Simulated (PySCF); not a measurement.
## Predicted spectroscopic data

[PySCF 2.14: GFN2-xTB structure; B3LYP/pcJ-1 coupling constants (spin–dipole term left out of most H,H and C,H couplings); NMR shieldings at PBE0/pcSseg-1/GIAO; one conformer; fast rotation and ring inversion assumed for equivalent nuclei; gas phase; relativity neglected]

Scale: $^{1}$H, $^{13}$C against TMS (reference shieldings calculated alike). Multiplet labels drop J under 1 Hz and among equivalent protons, and merge close values. Unscaled 3J(H,H) run several per cent high. Splittings of carbon signals by F and P are missing where no couplings were computed. Where no couplings were computed, multiplicities follow the n + 1 count of equivalent neighbours, and m marks all less simple cases (inequivalent or close neighbours, rings, F or P nearby). Shifts are as computed. Against solution values, carbons near 30 ppm lie about +3 ppm off and those near 130 ppm about +5 ppm. Of 1211 compounds with measured shifts, 218 miss one by over three times the rms of a fit or turn the order of signals round; such compounds aren't used in these exercises. OH and NH positions are gas-phase values without hydrogen bonding to other molecules.

**1.** 3-(trifluoromethyl)benzoyl fluoride (SMILES O=C(F)c1cccc(C(F)(F)F)c1). $^{1}$H NMR (400 MHz, computed): δ 8.80 (m, 1H), 8.76 (m, 1H), 8.35 (m, 1H), 8.01 (m, 1H). $^{13}$C{$^{1}$H} NMR (computed): δ 164.8, 142.9, 139.1, 137.9, 137.8, 134.7, 132.9, 131.2.

**2.** `C[C@@H]1CN1`, C3H7N. $^{1}$H NMR (400 MHz, computed): δ 1.68 (qdd, J = 5.7, 4.6, 2.5 Hz, 1H), 1.44 (d, J = 4.6 Hz, 1H), 1.25 (d, J = 2.5 Hz, 1H), 1.23 (d, J = 5.7 Hz, 3H), -0.68 (br s, 1H). $^{13}$C{$^{1}$H} NMR (computed): δ 26.3, 25.7, 22.9.

**3.** `InChI=1S/C6H14NP/c1-5(2)8(7)4-6(8)3/h5-7H,4H2,1-3H3/t6-,8+/m1/s1`. $^{1}$H NMR (400 MHz, computed): δ 2.40 (m, 1H), 1.61 (m, 3H), 1.54 (m, 1H), 1.50 (m, 1H), 1.32 (m, 3H), 1.13 (m, 3H), 0.62 (m, 1H), -1.63 (br s, 1H). $^{13}$C{$^{1}$H} NMR (computed): δ 34.7 (CH), 23.9 (CH), 21.4 (CH3), 21.0 (CH3), 20.3 (CH2), 17.7 (CH3).

Wall-clock times: B3LYP/pcJ-1 indirect spin-spin coupling (11 atoms), 9.5 s; PBE0/pcSseg-1 NMR shielding (3 runs, 11 to 22 atoms), 5.8 to 53 s each. They ran on one thread of Arm Neoverse V1 (where recorded). Each time covers all that its run computed. Some hosts were shared, so the times are rough.
